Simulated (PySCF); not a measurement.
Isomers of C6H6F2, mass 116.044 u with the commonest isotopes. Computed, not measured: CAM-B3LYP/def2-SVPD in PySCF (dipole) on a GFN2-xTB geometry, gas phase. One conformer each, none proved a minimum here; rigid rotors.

Question: Order these by rotational constant A, largest first.
A. `F[C@]12C=C[C@](F)(C1)C2`
B. `[F:1][CH2:2][CH:3]=[C:4]=[C:5]=[CH:6][CH2:7][F:8]` with F1–C2–C3–C4 147°, C5–C6–C7–F8 138°
C. `[F:1][C:2]1=[C:3]([F:4])[CH2:5][CH2:6][CH:7]=[CH:8]1` with C2–C3–C5–C6 30°, C3–C5–C6–C7 -42°, C5–C6–C7–C8 31°, F1–C2–C8–C7 167°

Answer: B (8680 MHz), A (4264 MHz), C (2961 MHz).

Question: Order these by rotational constant C, largest first.
A. `[F:1][C:2]1=[C:3]([F:4])[CH2:5][CH2:6][CH:7]=[CH:8]1` with C2–C3–C5–C6 30°, C3–C5–C6–C7 -42°, C5–C6–C7–C8 31°, F1–C2–C8–C7 167°
B. `[F:1][CH2:2][CH:3]=[C:4]=[C:5]=[CH:6][CH2:7][F:8]` with F1–C2–C3–C4 147°, C5–C6–C7–F8 138°
C. `F[C@]12C=C[C@](F)(C1)C2`

Answer: C (1596 MHz), A (1271 MHz), B (526.0 MHz).

Question: Order these by rotational constant B, smallest first.
A. `[F:1][C:2]1=[C:3]([F:4])[CH2:5][CH2:6][CH:7]=[CH:8]1` with C2–C3–C5–C6 30°, C3–C5–C6–C7 -42°, C5–C6–C7–C8 31°, F1–C2–C8–C7 167°
B. `F[C@]12C=C[C@](F)(C1)C2`
C. `[F:1][CH2:2][CH:3]=[C:4]=[C:5]=[CH:6][CH2:7][F:8]` with F1–C2–C3–C4 147°, C5–C6–C7–F8 138°

Answer: C (545.7 MHz), B (1835 MHz), A (2110 MHz).

| SMILES | point group | Ia (u·Å²) | Ib (u·Å²) | Ic (u·Å²) | κ | μa (D) | μb (D) | μc (D) |
| --- | --- | --- | --- | --- | --- | --- | --- | --- |
| FCC=C=C=CCF | near C2 | 58.23 | 926.15 | 960.75 | -1.00 | 0.03 | 0.27 | 0.21 |
| F[C@]12C=C[C@](F)(C1)C2 | C2v | 118.52 | 275.42 | 316.61 | -0.82 | 0.00 | 0.79 | 0.00 |
| FC1=C(F)CCC=C1 | C1 | 170.70 | 239.50 | 397.69 | -0.01 | 3.27 | 0.41 | 0.18 |

Time and hardware: 3 timed runs behind this (TDDFT CAM-B3LYP/def2-SVPD; inputs of 14 atoms) took 42 to 90 s of wall time each, on one thread of Arm Neoverse N1 or Arm Neoverse V2. The hosts were shared with other jobs, which can slow a run.
